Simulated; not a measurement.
Effect of the nuclear size on neutral meitnerium, [Rn] 5f14 6d7 7s2. Calculated with a radial shooting solver on a logarithmic mesh with Libxc functionals: Dirac Kohn-Sham, exchange-only LDA, spin-unpolarised, spherical densities, finite nucleus; open shells fill j = l - 1/2 first; Fermi nuclear charge, rms radius 6.02 fm. The rms radius is varied about that value; shifts are against it.

[
 {"rms radius (fm)": "5.1889", "total energy shift (eV)": "-512", "density at nucleus (e/bohr^3)": "3.025e+07", "1s1/2 shift (meV)": "-185000", "2s1/2 shift (meV)": "-38100", "6s1/2 shift (meV)": "-173", "6p1/2 shift (meV)": "-17.2", "7s1/2 shift (meV)": "-15.5", "6d5/2 shift (meV)": "6.93", "7p1/2 (empty) shift (meV)": "1.21"},
 {"rms radius (fm)": "5.4357", "total energy shift (eV)": "-361", "density at nucleus (e/bohr^3)": "2.907e+07", "1s1/2 shift (meV)": "-131000", "2s1/2 shift (meV)": "-26800", "6s1/2 shift (meV)": "-122", "6p1/2 shift (meV)": "-12.1", "7s1/2 shift (meV)": "-11.0", "6d5/2 shift (meV)": "4.89", "7p1/2 (empty) shift (meV)": "0.855"},
 {"rms radius (fm)": "6.0196", "total energy shift (eV)": "0", "density at nucleus (e/bohr^3)": "2.662e+07", "1s1/2 shift (meV)": "0.000", "2s1/2 shift (meV)": "0.000", "6s1/2 shift (meV)": "0.000", "6p1/2 shift (meV)": "0.000", "7s1/2 shift (meV)": "0.000", "6d5/2 shift (meV)": "0.000", "7p1/2 (empty) shift (meV)": "0.000"},
 {"rms radius (fm)": "6.3447", "total energy shift (eV)": "203", "density at nucleus (e/bohr^3)": "2.544e+07", "1s1/2 shift (meV)": "73600", "2s1/2 shift (meV)": "15100", "6s1/2 shift (meV)": "68.4", "6p1/2 shift (meV)": "6.87", "7s1/2 shift (meV)": "6.15", "6d5/2 shift (meV)": "-2.75", "7p1/2 (empty) shift (meV)": "-0.480"},
 {"rms radius (fm)": "6.9045", "total energy shift (eV)": "557", "density at nucleus (e/bohr^3)": "2.364e+07", "1s1/2 shift (meV)": "202000", "2s1/2 shift (meV)": "41300", "6s1/2 shift (meV)": "187", "6p1/2 shift (meV)": "18.9", "7s1/2 shift (meV)": "16.8", "6d5/2 shift (meV)": "-7.54", "7p1/2 (empty) shift (meV)": "-1.31"}
]

Slopes of the eigenvalues against <r^2> in GHz/fm^2, as finite differences over the two radii next to the reference (eigenvalue slopes, not the field-shift constants of lines): 1s1/2 4610000, 2s1/2 947000, 6s1/2 4290, 6p1/2 429, 7s1/2 386, 6d5/2 -173, 7p1/2 (empty) -30.1.

Cost: 5 timed runs behind this took 0.18 to 0.19 s of wall time each (median 0.19 s), on one thread (processor not recorded).
